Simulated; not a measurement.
`C[Si](C)(C)N` + `NN` → `C[Si](C)(C)NN` + NH₃  (ligand exchange at the Si–N bond)

Program: an electronic-structure code. Geometries: PBE0-D4/def2-TZVP. ΔE: electronic, gas phase. CBS: MP2 limit from def2 TZ/QZ plus the TZ coupled-cluster correction, frozen cores. This one scheme is used for every species. DFT in def2-TZVPP. B3LYP here is the variant with VWN-RPA as its local correlation; programs differ in this. One conformer a species, not always the lowest.

```csv
level,ΔE (kJ/mol),difference from CCSD(T)/CBS
BLYP-D4,-2.0,-3.2
B3LYP-D4,-0.3,-1.5
BHLYP-D4,1.8,0.6
PBE,2.2,1.0
revPBE,4.6,3.4
BLYP,4.6,3.4
B3LYP,5.1,3.9
CAM-B3LYP,4.4,3.2
CCSD/def2-SVP,-1.1,-2.3
CCSD/CBS(def2),2.9,1.7
CCSD(T)/CBS,1.2,0
```

Largest T1 diagnostic among the species: 0.010.

In def2-TZVPP, CCSD(T) changes the Hartree–Fock value by −9.6 kJ/mol (the triples alone add −1.7 kJ/mol) and MP2 changes it by −10.4 kJ/mol. Leaving LDA and LC-ωPBE aside and taking each functional with its dispersion term where it has one, the values, not all of them listed here, spread over 5.3 kJ/mol, from BLYP-D4 to B2PLYP. LDA lies −5.2 kJ/mol from PBE without D4. The D4 term adds −5.4 kJ/mol with B3LYP and −3.3 kJ/mol with PBE0; it sums over pairs of atoms, weighted by their polarisabilities, and B3LYP, whose exchange is more repulsive, gets the larger term.

CCSD(T)/CBS has its own doubt, a few kJ/mol and more with outer-core shells, so smaller differences from it don't rank the levels.

Wall-clock times of runs on species here (4 to 18 atoms): BLYP-D4/def2-TZVPP single point (4 runs), 0.46 to 2.5 s each; BHLYP-D4/def2-TZVPP single point (4 runs), 0.75 to 3.8 s each; CCSD(T)/def2-SVP single point (4 runs), 0.35 to 16 s each; PBE0-D4/def2-TZVP relaxation (4 runs), 2.4 to 43 s each. They ran on 2 to 8 threads of AMD EPYC 7R13 or Arm Neoverse V2 (where recorded). Some hosts were shared, so the times are rough. The program was a development build.
